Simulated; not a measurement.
The numbers below are computed, except where a source is named.
Species: neutral tellurium. Configuration: [Kr] 4d10 5s1 5p4 6s1 (not the ground configuration). Code: a radial shooting solver on a logarithmic mesh with Libxc functionals. Model: Dirac Kohn-Sham, PBE, spin-unpolarised, spherical densities, finite nucleus; open shells fill j = l - 1/2 first; Fermi nuclear charge, rms radius 4.7423 fm.

X-ray form factor f0, the Fourier transform of the density (f0(0) = 52):

| sin(theta)/lambda (1/angstrom) | f0 (electrons) |
|---|---|
| 0.05 | 50.510 |
| 0.1 | 47.697 |
| 0.15 | 44.672 |
| 0.2 | 41.632 |
| 0.25 | 38.763 |
| 0.3 | 36.127 |
| 0.4 | 31.451 |
| 0.5 | 27.483 |
| 0.6 | 24.251 |
| 0.8 | 19.798 |
| 1 | 16.989 |
| 1.25 | 14.232 |
| 1.5 | 11.734 |
| 2 | 7.941 |

Time and hardware: the calculation behind this needed 0.16 s of wall time on one thread (processor not recorded).
